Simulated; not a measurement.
`NB[SeH]` + `ClC1=NCO1` → `[SeH]C1=NCO1` + `NBCl`  (formal exchange of groups at the Se–B bond)

Gas-phase electronic energies from the program, PBE0-D4/def2-TZVP geometries. CBS: MP2 limit from def2 TZ/QZ plus the TZ coupled-cluster correction, frozen cores. For Se outer-core shells are correlated without core-valence functions, which leaves a few kJ/mol of doubt a bond. Scalar relativity is left out up to krypton. One conformer a species, not always the lowest.

```
       species  CCSD(T)/CBS(def2) energy (Eh)
     `NB[SeH]`                    -2482.67368
   `ClC1=NCO1`                     -666.89002
`[SeH]C1=NCO1`                    -2608.41439
        `NBCl`                     -541.16722
```

Problem. Work out ΔE.

Solution. ΔE = (-2608.41439) + (-541.16722) − (-2482.67368) − (-666.89002) = -0.01791 Eh = -0.49 eV.

Largest T1 diagnostic among the species: 0.014.

In def2-TZVPP, CCSD(T) changes the Hartree–Fock value by +0.06 eV (the triples alone add +0.01 eV) and MP2 changes it by +0.04 eV.

Wall-clock times of runs on species here: PBE0-D4/def2-TZVP vibrational analysis (3 runs), 80 s to 1.9 min each. They ran on 2 threads of Arm Neoverse V1 (where recorded). Some shared hosts; development build.
